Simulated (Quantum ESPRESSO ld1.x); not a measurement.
Input (ld1.x (Quantum ESPRESSO 7.5)):

```
 &input
    atom='Am',
    iswitch=1,
    rel=2,
    dft='PBESOL',
    config='[Hg] 5f3 6p4 7s0 6d0',
    rel_dist='energy',
    verbosity='high',
    lsmall=.true.,
    prefix='ld1',
    max_out_wfc=37,
    file_charge='ld1.rho',
 /
```

Command: `OMP_NUM_THREADS=1 ld1.x < ld1.in > ld1.out`

Standard output:

```
     Program LD1 v.7.5 starts

     --------------------------- All-electron run ----------------------------

     dirac relativistic calculation

     atomic number is 95.00
     dft =PBESOL   lsd =0 sic =0 latt =0  beta=0.20 tr2=1.0E-14
     Exchange-correlation= PBESOL
                           (   1   4  10   8   0   0   0)
     mesh =2145 r(mesh) =  99.29777 a.u. xmin = -8.00 dx = 0.00800
     1 Ry =  13.60569312 eV, c = 137.03599908

     n l j   nl                  e(Ry)          e(Ha)          e(eV)
     Spin orbit split results
     1 0 0.5 1S 1( 2.00)   -9217.717753152   -4608.858876576-125413.4390438
     2 0 0.5 2S 1( 2.00)   -1749.568680818    -874.784340409 -23804.0945688
     2 1 0.5 2P 1( 2.00)   -1688.540491564    -844.270245782 -22973.7637540
     2 1 1.5 2P 1( 4.00)   -1358.051146616    -679.025573308 -18477.2271462
     3 0 0.5 3S 1( 2.00)    -452.553686214    -226.276843107  -6157.3065763
     3 1 0.5 3P 1( 2.00)    -424.919799256    -212.459899628  -5781.3283906
     3 1 1.5 3P 1( 4.00)    -348.120510154    -174.060255077  -4736.4208310
     4 0 0.5 4S 1( 2.00)    -123.734709941     -61.867354971  -1683.4964921
     4 1 0.5 4P 1( 2.00)    -111.193309142     -55.596654571  -1512.8620415
     4 1 1.5 4P 1( 4.00)     -90.824598317     -45.412299159  -1235.7316127
     3 2 1.5 3D 1( 4.00)    -305.123769353    -152.561884677  -4151.4203704
     3 2 2.5 3D 1( 6.00)    -289.841885966    -144.920942983  -3943.4997546
     5 0 0.5 5S 1( 2.00)     -34.341292596     -17.170646298   -467.2370885
     5 1 0.5 5P 1( 2.00)     -29.340533013     -14.670266506   -399.1982882
     5 1 1.5 5P 1( 4.00)     -24.263553148     -12.131776574   -330.1224582
     4 2 1.5 4D 1( 4.00)     -71.091449507     -35.545724754   -967.2484457
     4 2 2.5 4D 1( 6.00)     -67.388183392     -33.694091696   -916.8629434
     6 0 0.5 6S 1( 2.00)     -11.299216914      -5.649608457   -153.7336779
     5 2 1.5 5D 1( 4.00)     -16.929042160      -8.464521080   -230.3313525
     5 2 2.5 5D 1( 6.00)     -16.154605142      -8.077302571   -219.7946001
     4 3 2.5 4F 1( 6.00)     -41.416018631     -20.708009315   -563.4936399
     4 3 3.5 4F 1( 8.00)     -40.423219548     -20.211609774   -549.9859202
     5 3 2.5 5F 1( 3.00)      -8.093210917      -4.046605459   -110.1137441
     5 3 3.5 5F 1( 0.00)      -7.969534654      -3.984767327   -108.4310428
     6 1 0.5 6P 1( 2.00)      -9.632453255      -4.816226627   -131.0562030
     6 1 1.5 6P 1( 2.00)      -8.496712499      -4.248356250   -115.6036628
     7 0 0.5 7S 1( 0.00)      -5.364331351      -2.682165676    -72.9854462
     6 2 1.5 6D 1( 0.00)      -6.244931731      -3.122465865    -84.9666247
     6 2 2.5 6D 1( 0.00)      -6.088624419      -3.044312209    -82.8399554
     Averaged results
     1 0     1S 1( 2.00)   -9217.717753152   -4608.858876576-125413.4390438
     2 0     2S 1( 2.00)   -1749.568680818    -874.784340409 -23804.0945688
     2 1     2P 1( 6.00)   -1468.214261599    -734.107130799 -19976.0726821
     3 0     3S 1( 2.00)    -452.553686214    -226.276843107  -6157.3065763
     3 1     3P 1( 6.00)    -373.720273188    -186.860136594  -5084.7233508
     4 0     4S 1( 2.00)    -123.734709941     -61.867354971  -1683.4964921
     4 1     4P 1( 6.00)     -97.614168592     -48.807084296  -1328.1084223
     3 2     3D 1(10.00)    -295.954639321    -147.977319661  -4026.6680009
     5 0     5S 1( 2.00)     -34.341292596     -17.170646298   -467.2370885
     5 1     5P 1( 6.00)     -25.955879770     -12.977939885   -353.1477349
     4 2     4D 1(10.00)     -68.869489838     -34.434744919   -937.0171443
     6 0     6S 1( 2.00)     -11.299216914      -5.649608457   -153.7336779
     5 2     5D 1(10.00)     -16.464379949      -8.232189975   -224.0093011
     4 3     4F 1(14.00)     -40.848704869     -20.424352434   -555.7749429
     5 3     5F 1( 3.00)      -8.022538767      -4.011269383   -109.1522005
     6 1     6P 1( 4.00)      -8.875292751      -4.437646375   -120.7545095
     7 0     7S 1( 0.00)      -5.364331351      -2.682165676    -72.9854462
     6 2     6D 1( 0.00)      -6.151147344      -3.075573672    -83.6906231

     final scf error:  8.6E-15 reached in  30 iterations

     Etot =  -60997.769170 Ry,  -30498.884585 Ha, -829916.928516 eV

     Ekin =   76307.300562 Ry,   38153.650281 Ha, 1038213.714486 eV
     Encl = -158208.009285 Ry,  -79104.004642 Ha,-2152529.623931 eV
     Eh   =   21896.477633 Ry,   10948.238817 Ha,  297916.755156 eV
     Exc  =    -993.538080 Ry,    -496.769040 Ha,  -13517.774227 eV

     normalization and overlap integrals

     s(1S/1S) =  1.000000  <r> =   0.0130  <r2> =    0.0002  r(max) =   0.0076
     LC norm =  0.86225155 + SC norm =  0.13774845 =  1.00000000
     s(1S/2S) = -0.000000
     s(1S/3S) = -0.000000
     s(1S/4S) =  0.000000
     s(1S/5S) =  0.000000
     s(1S/6S) =  0.000000
     s(1S/7S) =  0.000000
     s(2S/2S) =  1.000000  <r> =   0.0537  <r2> =    0.0035  r(max) =   0.0459
     LC norm =  0.96734207 + SC norm =  0.03265793 =  1.00000000
     s(2S/3S) = -0.000000
     s(2S/4S) = -0.000000
     s(2S/5S) =  0.000000
     s(2S/6S) =  0.000000
     s(2S/7S) =  0.000000
     s(2P/2P) =  1.000000  <r> =   0.0433  <r2> =    0.0024  r(max) =   0.0333
     LC norm =  0.96722830 + SC norm =  0.03277170 =  1.00000000
     s(2P/3P) =  0.000000
     s(2P/4P) =  0.000000
     s(2P/5P) =  0.000000
     s(2P/6P) =  0.000000
     s(2P/2P) =  1.000000  <r> =   0.0540  <r2> =    0.0036  r(max) =   0.0420
     LC norm =  0.97268520 + SC norm =  0.02731480 =  1.00000000
     s(2P/3P) =  0.000000
     s(2P/4P) =  0.000000
     s(2P/5P) =  0.000000
     s(2P/6P) =  0.000000
     s(3S/3S) =  1.000000  <r> =   0.1401  <r2> =    0.0226  r(max) =   0.1308
     LC norm =  0.98874254 + SC norm =  0.01125746 =  1.00000000
     s(3S/4S) =  0.000000
     s(3S/5S) =  0.000000
     s(3S/6S) =  0.000000
     s(3S/7S) =  0.000000
     s(3P/3P) =  1.000000  <r> =   0.1314  <r2> =    0.0203  r(max) =   0.1208
     LC norm =  0.98879257 + SC norm =  0.01120743 =  1.00000000
     s(3P/4P) =  0.000000
     s(3P/5P) =  0.000000
     s(3P/6P) =  0.000000
     s(3P/3P) =  1.000000  <r> =   0.1505  <r2> =    0.0264  r(max) =   0.1395
     LC norm =  0.99040192 + SC norm =  0.00959808 =  1.00000000
     s(3P/4P) =  0.000000
     s(3P/5P) =  0.000000
     s(3P/6P) =  0.000000
     s(4S/4S) =  1.000000  <r> =   0.3036  <r2> =    0.1042  r(max) =   0.2888
     LC norm =  0.99586081 + SC norm =  0.00413919 =  1.00000000
     s(4S/5S) =  0.000000
     s(4S/6S) =  0.000000
     s(4S/7S) =  0.000000
     s(4P/4P) =  1.000000  <r> =   0.3014  <r2> =    0.1036  r(max) =   0.2865
     LC norm =  0.99596578 + SC norm =  0.00403422 =  1.00000000
     s(4P/5P) =  0.000000
     s(4P/6P) =  0.000000
     s(4P/4P) =  1.000000  <r> =   0.3388  <r2> =    0.1304  r(max) =   0.3205
     LC norm =  0.99658699 + SC norm =  0.00341301 =  1.00000000
     s(4P/5P) =  0.000000
     s(4P/6P) =  0.000000
     s(3D/3D) =  1.000000  <r> =   0.1295  <r2> =    0.0197  r(max) =   0.1071
     LC norm =  0.99050626 + SC norm =  0.00949374 =  1.00000000
     s(3D/4D) =  0.000000
     s(3D/5D) =  0.000000
     s(3D/6D) =  0.000000
     s(3D/3D) =  1.000000  <r> =   0.1351  <r2> =    0.0213  r(max) =   0.1115
     LC norm =  0.99089949 + SC norm =  0.00910051 =  1.00000000
     s(3D/4D) =  0.000000
     s(3D/5D) =  0.000000
     s(3D/6D) =  0.000000
     s(5S/5S) =  1.000000  <r> =   0.6245  <r2> =    0.4360  r(max) =   0.5982
     LC norm =  0.99861572 + SC norm =  0.00138428 =  1.00000000
     s(5S/6S) =  0.000000
     s(5S/7S) =  0.000000
     s(5P/5P) =  1.000000  <r> =   0.6466  <r2> =    0.4693  r(max) =   0.6127
     LC norm =  0.99871347 + SC norm =  0.00128653 =  1.00000000
     s(5P/6P) =  0.000000
     s(5P/5P) =  1.000000  <r> =   0.7239  <r2> =    0.5877  r(max) =   0.6853
     LC norm =  0.99892991 + SC norm =  0.00107009 =  1.00000000
     s(5P/6P) =  0.000000
     s(4D/4D) =  1.000000  <r> =   0.3341  <r2> =    0.1286  r(max) =   0.3079
     LC norm =  0.99679788 + SC norm =  0.00320212 =  1.00000000
     s(4D/5D) =  0.000000
     s(4D/6D) =  0.000000
     s(4D/4D) =  1.000000  <r> =   0.3451  <r2> =    0.1370  r(max) =   0.3179
     LC norm =  0.99694511 + SC norm =  0.00305489 =  1.00000000
     s(4D/5D) = -0.000000
     s(4D/6D) = -0.000000
     s(6S/6S) =  1.000000  <r> =   1.2857  <r2> =    1.8336  r(max) =   1.2191
     LC norm =  0.99959731 + SC norm =  0.00040269 =  1.00000000
     s(6S/7S) =  0.000000
     s(5D/5D) =  1.000000  <r> =   0.7956  <r2> =    0.7166  r(max) =   0.7306
     LC norm =  0.99912159 + SC norm =  0.00087841 =  1.00000000
     s(5D/6D) =  0.000000
     s(5D/5D) =  1.000000  <r> =   0.8210  <r2> =    0.7628  r(max) =   0.7544
     LC norm =  0.99916772 + SC norm =  0.00083228 =  1.00000000
     s(5D/6D) = -0.000000
     s(4F/4F) =  1.000000  <r> =   0.3311  <r2> =    0.1279  r(max) =   0.2688
     LC norm =  0.99728490 + SC norm =  0.00271510 =  1.00000000
     s(4F/5F) =  0.000000
     s(4F/4F) =  1.000000  <r> =   0.3364  <r2> =    0.1319  r(max) =   0.2731
     LC norm =  0.99734521 + SC norm =  0.00265479 =  1.00000000
     s(4F/5F) = -0.000000
     s(5F/5F) =  1.000000  <r> =   1.0601  <r2> =    1.3012  r(max) =   0.8995
     LC norm =  0.99950046 + SC norm =  0.00049954 =  1.00000000
     s(5F/5F) =  1.000000  <r> =   1.0763  <r2> =    1.3406  r(max) =   0.9140
     LC norm =  0.99951424 + SC norm =  0.00048576 =  1.00000000
     s(6P/6P) =  1.000000  <r> =   1.3825  <r2> =    2.1240  r(max) =   1.2997
     LC norm =  0.99964918 + SC norm =  0.00035082 =  1.00000000
     s(6P/6P) =  1.000000  <r> =   1.5343  <r2> =    2.6119  r(max) =   1.4537
     LC norm =  0.99970611 + SC norm =  0.00029389 =  1.00000000
     s(7S/7S) =  1.000000  <r> =   2.3961  <r2> =    6.3449  r(max) =   2.3682
     LC norm =  0.99984950 + SC norm =  0.00015050 =  1.00000000
     s(6D/6D) =  1.000000  <r> =   1.8117  <r2> =    3.6547  r(max) =   1.6924
     LC norm =  0.99978134 + SC norm =  0.00021866 =  1.00000000
     s(6D/6D) =  1.000000  <r> =   1.8570  <r2> =    3.8386  r(max) =   1.7474
     LC norm =  0.99978943 + SC norm =  0.00021057 =  1.00000000

     LC charge = 86.18809616 + SC charge =  0.81190384 = 87.00000000

     ------------------------ End of All-electron run ------------------------
```

Run on one thread of a shared host, so times are rough (Intel(R) Xeon(R) Processor @ 2.60GHz): 0.93 s of CPU time, 0.96 s wall, 30 iterations on 2145 mesh points.
